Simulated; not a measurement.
Mc, 115 electrons, occupied as [Rn] 5f14 6d10 7s2 7p3 (a chosen configuration; the ground configuration is not known).

Method: non-relativistic Kohn-Sham, exchange-only B88, spin-polarised, spherical densities, point nucleus; open shells are filled with parallel spins first (spin-orbit coupling, left out, can overturn this in heavy ions); relativity is left out, which matters for an element this heavy; computed with a radial shooting solver on a logarithmic mesh with Libxc functionals.

Energy parts (hartree):
total: -43584.2055
kinetic: 43584.2055
electron-nucleus: -103221.8813
Hartree: 16673.9417
exchange: -620.4714

Orbitals (lengths in bohr, moments of r in powers of bohr; r(max) is where P^2 peaks):
[
 {"orbital": "1s up", "occ.": "1", "eigenvalue (hartree)": "-5868.026", "r(max)": "0.008725"},
 {"orbital": "1s down", "occ.": "1", "eigenvalue (hartree)": "-5868.025", "r(max)": "0.008725"},
 {"orbital": "2s up", "occ.": "1", "eigenvalue (hartree)": "-1065.479", "r(max)": "0.04693"},
 {"orbital": "2s down", "occ.": "1", "eigenvalue (hartree)": "-1065.479", "r(max)": "0.04693"},
 {"orbital": "2p up", "occ.": "3", "eigenvalue (hartree)": "-1038.332", "r(max)": "0.03622"},
 {"orbital": "2p down", "occ.": "3", "eigenvalue (hartree)": "-1038.332", "r(max)": "0.03622"},
 {"orbital": "3s up", "occ.": "1", "eigenvalue (hartree)": "-290.0213", "r(max)": "0.1251"},
 {"orbital": "3s down", "occ.": "1", "eigenvalue (hartree)": "-290.0210", "r(max)": "0.1251"},
 {"orbital": "3p up", "occ.": "3", "eigenvalue (hartree)": "-276.0704", "r(max)": "0.1167"},
 {"orbital": "3p down", "occ.": "3", "eigenvalue (hartree)": "-276.0700", "r(max)": "0.1167"},
 {"orbital": "3d up", "occ.": "5", "eigenvalue (hartree)": "-249.9660", "r(max)": "0.09015"},
 {"orbital": "3d down", "occ.": "5", "eigenvalue (hartree)": "-249.9657", "r(max)": "0.09015"},
 {"orbital": "4s up", "occ.": "1", "eigenvalue (hartree)": "-83.38112", "r(max)": "0.2654"},
 {"orbital": "4s down", "occ.": "1", "eigenvalue (hartree)": "-83.38056", "r(max)": "0.2654"},
 {"orbital": "4p up", "occ.": "3", "eigenvalue (hartree)": "-76.44558", "r(max)": "0.2607"},
 {"orbital": "4p down", "occ.": "3", "eigenvalue (hartree)": "-76.44498", "r(max)": "0.2607"},
 {"orbital": "4d up", "occ.": "5", "eigenvalue (hartree)": "-63.38670", "r(max)": "0.2465"},
 {"orbital": "4d down", "occ.": "5", "eigenvalue (hartree)": "-63.38613", "r(max)": "0.2465"},
 {"orbital": "4f up", "occ.": "7", "eigenvalue (hartree)": "-44.95196", "r(max)": "0.2011"},
 {"orbital": "4f down", "occ.": "7", "eigenvalue (hartree)": "-44.95144", "r(max)": "0.2011"},
 {"orbital": "5s up", "occ.": "1", "eigenvalue (hartree)": "-21.21017", "r(max)": "0.5157"},
 {"orbital": "5s down", "occ.": "1", "eigenvalue (hartree)": "-21.20910", "r(max)": "0.5157"},
 {"orbital": "5p up", "occ.": "3", "eigenvalue (hartree)": "-18.12277", "r(max)": "0.5224"},
 {"orbital": "5p down", "occ.": "3", "eigenvalue (hartree)": "-18.12164", "r(max)": "0.5224"},
 {"orbital": "5d up", "occ.": "5", "eigenvalue (hartree)": "-12.48087", "r(max)": "0.5359"},
 {"orbital": "5d down", "occ.": "5", "eigenvalue (hartree)": "-12.47958", "r(max)": "0.5359"},
 {"orbital": "5f up", "occ.": "7", "eigenvalue (hartree)": "-5.16194", "r(max)": "0.5613"},
 {"orbital": "5f down", "occ.": "7", "eigenvalue (hartree)": "-5.16026", "r(max)": "0.5613"},
 {"orbital": "6s up", "occ.": "1", "eigenvalue (hartree)": "-3.81134", "r(max)": "1.020"},
 {"orbital": "6s down", "occ.": "1", "eigenvalue (hartree)": "-3.80818", "r(max)": "1.021"},
 {"orbital": "6p up", "occ.": "3", "eigenvalue (hartree)": "-2.73442", "r(max)": "1.075"},
 {"orbital": "6p down", "occ.": "3", "eigenvalue (hartree)": "-2.73074", "r(max)": "1.076"},
 {"orbital": "6d up", "occ.": "5", "eigenvalue (hartree)": "-0.99573", "r(max)": "1.237"},
 {"orbital": "6d down", "occ.": "5", "eigenvalue (hartree)": "-0.98548", "r(max)": "1.236"},
 {"orbital": "7s up", "occ.": "1", "eigenvalue (hartree)": "-0.36783", "r(max)": "2.398"},
 {"orbital": "7s down", "occ.": "1", "eigenvalue (hartree)": "-0.29669", "r(max)": "2.340"},
 {"orbital": "7p up", "occ.": "3", "eigenvalue (hartree)": "-0.16569", "r(max)": "2.843"},
 {"orbital": "7p down", "occ.": "0", "eigenvalue (hartree)": "-0.08857", "r(max)": "2.788"}
]

The highest occupied level is 7p up at -4.509 eV. The spin density at the nucleus is -3.038 e/bohr^3 (1s -0.074, 2s 0.011, 3s 0.022, 4s 0.003, 5s 0.000, 6s -0.003, 7s -2.996). Summed over all electrons, <r^2> = 106.7 bohr^2, which gives a Langevin (diamagnetic) susceptibility term of -84.5 x 10^-6 cm^3/mol. The electron density at the nucleus is 1.106e+06 e/bohr^3. Virial ratio -V/T = 2.00000. Spin moment in Bohr magnetons: 3.

Cost: the calculation behind this needed 0.26 s of wall time on one thread (processor not recorded).
